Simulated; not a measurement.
Reactions of FH4PSi, SMILES `F[SiH2]P`.

Computed with an electronic-structure code on PBE0-D4/def2-TZVP structures; ΔE is electronic, products minus reactants. CBS: MP2 limit from def2 TZ/QZ plus the TZ coupled-cluster correction, frozen cores. This one scheme is used for every species. For As outer-core shells are correlated without core-valence functions, which leaves a few kJ/mol of doubt a bond. Scalar relativity is left out up to krypton. One conformer a species, not always the lowest.

```
                                               reaction  CCSD(T)/CBS(def2) (kJ/mol)
        `F[SiH2]P` + `C=C(S)S` → `C=C(S)S[SiH2]F` + PH₃                         -48
                    `F[SiH2]P` + PH₃ → `PP` + `F[SiH3]`                           ?
                      `F[SiH2]P` + H₂ → PH₃ + `F[SiH3]`                           0
`F[SiH2]P` + `CO[SiH](O)F` → `CO[SiH](F)O[SiH2]F` + PH₃                        -111
        `F[SiH2]P` + `O[AsH2]` → `PO[AsH2]` + `F[SiH3]`                           ?
            `F[SiH2]P` + `N=C=O` → `O=C=NP` + `F[SiH3]`                          32
            `F[SiH2]P` + `N=CF` → `F/C=N/[SiH2]F` + PH₃                         -48
   `F[SiH2]P` + `[AlH2][Cl]` → `P[SiH2][AlH][Cl]` + H–F                         112
                `F[SiH2]P` + CH₃NH₂ → `CNP` + `F[SiH3]`                          43
                  `F[SiH2]P` + `BO` → `BO[SiH2]F` + PH₃                           ?
```

Problem. Fill in the missing values. (Estimate.)

Solution. The program gave: `F[SiH2]P` + PH₃ → `PP` + `F[SiH3]`: +18.7 kJ/mol; `F[SiH2]P` + `O[AsH2]` → `PO[AsH2]` + `F[SiH3]`: +35.1 kJ/mol; `F[SiH2]P` + `BO` → `BO[SiH2]F` + PH₃: -85.2 kJ/mol.

Largest T1 diagnostic: 0.018, for `N=C=O`.

Wall times of runs on species here (2 to 13 atoms): PBE0-D4/def2-TZVP relaxation (22 runs), 0.15 to 95 s each on 2 to 4 threads, plus one NVIDIA H100 GPU for one of the runs; PBE0-D4/def2-TZVP vibrational analysis (20 runs), 0.15 s to 2.3 min each on 2 to 4 threads. They ran on various AMD EPYC, Arm Neoverse and Intel Xeon processors (where recorded). Some hosts and some GPUs were shared with other jobs. The program was a development build.
